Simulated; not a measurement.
Reaction (redistribution): `[SiH3]C[Te][SiH3]` + `BCC[SiH3]` → `BC[Te][SiH3]` + `[SiH3]CC[SiH3]`

Program: an electronic-structure code. Geometries: PBE0-D4/def2-TZVP. ΔE: electronic, gas phase. CCSD(T)/CBS adds triple-zeta CCSD(T) − MP2 to the extrapolated MP2 energy (def2 sets, frozen cores). DFT in def2-TZVPP. B3LYP here is the variant with VWN-RPA as its local correlation; programs differ in this. Elements past krypton have def2 core potentials. For Te outer-core shells are correlated without core-valence functions, which leaves a few kJ/mol of doubt a bond. One conformer a species, not always the lowest. Close contacts that the SMILES don't draw, and that count in the energies: Te···B 2.46 Å in `BC[Te][SiH3]`.

Q: Is it downhill or uphill in electronic energy at CCSD(T)/CBS, and by how much? (Best estimate.)

A: Computed: Downhill: ΔE = -42.5 kJ/mol.

Q: What do these levels give: r2SCAN-D4, PBE0-D4, ωB97X-V, PBE, r2SCAN, B3LYP, HF/def2-TZVPP, MP2/def2-TZVPP, SCS-MP2/def2-TZVPP, MP2/def2-QZVPP, SCS-MP2/def2-QZVPP, MP2/CBS(def2)? (An estimate is asked.)

A: the program gave: r2SCAN-D4 -46.1, PBE0-D4 -46.9, ωB97X-V -37.0, PBE -52.2, r2SCAN -46.3, B3LYP -41.1, HF/def2-TZVPP -21.5, MP2/def2-TZVPP -45.9, SCS-MP2/def2-TZVPP -40.5, MP2/def2-QZVPP -45.8, SCS-MP2/def2-QZVPP -40.1, MP2/CBS(def2) -45.8 kJ/mol.

Largest T1 diagnostic among the species: 0.012.

From PBE to PBE0 (25 % exact exchange), in def2-TZVPP and without D4, ΔE moves by +4.5 kJ/mol. In def2-TZVPP, CCSD(T) changes the Hartree–Fock value by −21.2 kJ/mol (the triples alone add −4.2 kJ/mol) and MP2 changes it by −24.4 kJ/mol.

Wall times of runs on species here (11 to 14 atoms): PBE0-D4/def2-TZVPP single point (4 runs), 2.4 to 3.7 s each; wB97X-V/def2-TZVPP single point (4 runs), 6 to 11 s each; PBE0-D4/def2-TZVP relaxation (4 runs), 17 to 80 s each; PBE0-D4/def2-TZVP vibrational analysis (2 runs), 2.2 to 3 min each. They ran on 4 threads of AMD EPYC 7B13 or Arm Neoverse V2. The hosts were shared, so the times are rough. The program was a development build.
